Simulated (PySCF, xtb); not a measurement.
B(H)(Me)2(PH3) (C2H10BP), SMILES CBC.P (of its parts, which are bonded in the computed structure), neutral, multiplicity 1.

xtb with GFN2-xTB at its own geometry gives an orbital gap of 4.96 eV and a dipole moment of 3.68 D.

Coordinates come from a B3LYP-D3(BJ)/def2-SVP optimisation. The structure was generated by enumeration; whether it is a known compound was not checked.

Task: What does PBE/def2-TZVP in PySCF give? (Estimate from the structure and the level; the computed values follow.)

Result: gap 5.94 eV (levels -6.54 and -0.60 eV), dipole 3.36 D.
